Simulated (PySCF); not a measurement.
The aim was a calculation of C₂H₅O (SMILES C[CH-]O), charge -1, singlet, geometry from GFN2-xTB (in this run its highest filled SCF level lies above zero, so its values depend strongly on the basis, on diffuse functions most of all) with MP2/STO-3G in PySCF.

The PySCF input:
```python
from pyscf import gto, scf, mp

mol = gto.Mole()
mol.atom = '''
    C     1.11701280   -0.45538201    0.16584940
    C     0.08054857    0.68537464    0.06351505
    O    -1.26679294    0.00053142   -0.21741353
    H    -1.54067912   -0.29799928    0.65522787
    H     0.27418481    1.16455386   -0.94448532
    H     2.12245125   -0.01877928    0.23543440
    H     0.95379974   -1.03911597    1.08571755
    H     1.13921864   -1.19286638   -0.66877288
'''
mol.basis = 'sto-3g'
mol.charge = -1
mol.verbose = 4
mol.build()

mf = scf.RHF(mol)
mf.max_cycle = 2
mf.kernel()

pt = mp.MP2(mf)
pt.kernel()
print('E(MP2) = %.10f' % pt.e_tot)
```

The log (banner, timings and long lists left out):

```

nuclear repulsion = 72.1472498905494
number of shells = 14
number of NR pGTOs = 60
number of NR cGTOs = 20
basis = sto-3g
ecp = {}

******** <class 'pyscf.scf.hf.RHF'> ********
method = RHF
initial guess = minao
damping factor = 0
level_shift factor = 0
DIIS = <class 'pyscf.scf.diis.CDIIS'>
diis_start_cycle = 1
diis_space = 8
diis_damp = 0
SCF conv_tol = 1e-09
SCF conv_tol_grad = None
SCF max_cycles = 2
direct_scf = True
direct_scf_tol = 1e-13
Set gradient conv threshold to 3.16228e-05
Initial guess from minao.
init E= -151.36848832478
  HOMO = -0.076544567233286  LUMO = 0.324500460253283  gap/eV = 10.91299
cycle= 1 E= -151.184165771783  delta_E= 0.184  |g|= 0.47  |ddm|= 3.28
  HOMO = 0.210299167655219  LUMO = 0.904061925287088  gap/eV = 18.87825
cycle= 2 E= -151.274284856994  delta_E= -0.0901  |g|= 0.0737  |ddm|= 0.802
SCF not converged.
SCF energy = -151.274284856994

******** <class 'pyscf.mp.mp2.RMP2'> ********
nocc = 13, nmo = 20
Init E(MP2) = -0.126879896355731
cycle = 1  E_corr(MP2) = -0.128133842357  dE = -0.001253946  norm(t2) = 0.00691772
cycle = 2  E_corr(MP2) = -0.128250141783474  dE = -0.000116299426  norm(t2) = 0.000480853
cycle = 3  E_corr(MP2) = -0.128254852684681  dE = -4.71090121e-06  norm(t2) = 4.89559e-05
cycle = 4  E_corr(MP2) = -0.128255020613856  dE = -1.67929175e-07  norm(t2) = 2.77153e-06
cycle = 5  E_corr(MP2) = -0.128255001685625  dE = 1.89282308e-08  norm(t2) = 1.86317e-07
E(RMP2) = -151.402539858679  E_corr = -0.128255001685625
E(SCS-RMP2) = -151.417562790645  E_corr = -0.143277933651689
E_corr(same-spin) = -0.0122631558127625
E_corr(oppo-spin) = -0.115991845872863
E(MP2) = -151.4025398587
```

Q: Why isn't this the intended calculation, and what should change?

A: max_cycle is too small for the SCF. The run doesn't converge: `SCF not converged.`. Mend: leave the default of 50.
```diff
 mf = scf.RHF(mol)
-mf.max_cycle = 2
 mf.kernel()
```
The mended run converges to -151.40335 Eh.
